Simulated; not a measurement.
All-electron atom: the rubidium ion Rb2+ in [Ar] 3d10 4s2 4p5. Method: scalar-relativistic Kohn-Sham, OLYP, spin-unpolarised, spherical densities, finite nucleus; Fermi nuclear charge, rms radius 4.2036 fm; computed with a radial shooting solver on a logarithmic mesh with Libxc functionals.

Unscreened Slater integrals over Kohn-Sham orbitals (eV).

F0(4p,4p): 15.024
F2(4p,4p): 7.9210
F0(4p,4s): 16.006
G1(4p,4s): 10.767
F0(4p,3d): 19.507
F2(4p,3d): 4.1813
G1(4p,3d): 1.3670
G3(4p,3d): 1.2826
F0(4p,3p): 19.523
F2(4p,3p): 4.1175
G0(4p,3p): 1.0205
G2(4p,3p): 1.1942
F0(4s,4s): 17.239
F0(4s,3d): 21.960
G2(4s,3d): 1.8260
F0(4s,3p): 21.984
G1(4s,3p): 1.5602
F0(3d,3d): 47.600
F2(3d,3d): 23.024
F4(3d,3d): 14.535
F0(3d,3p): 47.233
F2(3d,3p): 22.757
G1(3d,3p): 27.223
G3(3d,3p): 17.019
F0(3p,3p): 47.395
F2(3p,3p): 23.811

Derived for the open shells (J is the average intra-shell exchange parameter used in DFT+U). 4p: J = F2/5 = 1.584 eV.

Time and hardware: the calculation behind this took 0.06 s (wall time) on one thread (processor not recorded).
